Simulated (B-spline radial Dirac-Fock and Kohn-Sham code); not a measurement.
**Form factor and incoherent scattering function of Np²⁶⁺**

System: Np²⁶⁺ in the configuration [Kr] 4d10 4f14 5s2 5p5.

Input of the calculation (task.json; shells as n, l, electrons):

```json
{"items": [{
  "Z": 93,
  "q": 26,
  "cfg": [[1, 0, 2], [2, 0, 2], [2, 1, 6], [3, 0, 2], [3, 1, 6], [3, 2, 10], [4, 0, 2], [4, 1, 6], [4, 2, 10], [4, 3, 14], [5, 0, 2], [5, 1, 5]],
  "A": 237,
  "rrms": 5.7436,
  "do": ["scatter"],
  "s": [0.0, 0.07, 0.08, 0.09, 0.11, 0.13, 0.15, 0.18, 0.21, 0.25, 0.3, 0.35, 0.41, 0.49, 0.58, 0.68, 0.8, 0.95, 1.12, 1.32, 1.55, 1.83, 2.16],
  "pz": [0, 0.1, 0.14, 0.2, 0.29, 0.41, 0.59, 0.84, 1.2, 1.7, 2.4, 3.5, 4.9, 7.0, 10.0, 14.0, 20.0, 29.0, 41.0, 59.0, 84.0],
  "hv_scatter": [1000, 2000, 5000, 17479.3, 50000, 100000, 200000, 500000]
}]}
```

Command: `python xray_run.py task.json out`

These are calculated numbers from a radial B-spline solver; the model is Dirac-Fock densities. f₀ is the Fourier transform of the spherical electron density, S the Waller-Hartree incoherent function, and s = sin θ/λ.

```tsv
s (Å⁻¹)	f₀	S
0	67.000	0.000
0.07	66.711	0.251
0.08	66.623	0.327
0.09	66.523	0.413
0.11	66.291	0.612
0.13	66.013	0.847
0.15	65.692	1.117
0.18	65.133	1.581
0.21	64.483	2.109
0.25	63.488	2.899
0.3	62.055	3.995
0.35	60.445	5.180
0.41	58.323	6.672
0.49	55.271	8.713
0.58	51.682	11.009
0.68	47.685	13.501
0.8	43.096	16.361
0.95	37.904	19.665
1.12	32.864	22.998
1.32	28.009	26.433
1.55	23.628	29.945
1.83	19.701	33.813
2.16	16.600	37.946
```

f₀ starts at the number of electrons, 67, and has fallen to half at s ≈ 1.10 Å⁻¹. The sum of ⟨r²⟩ over the electrons is 8.039 bohr².
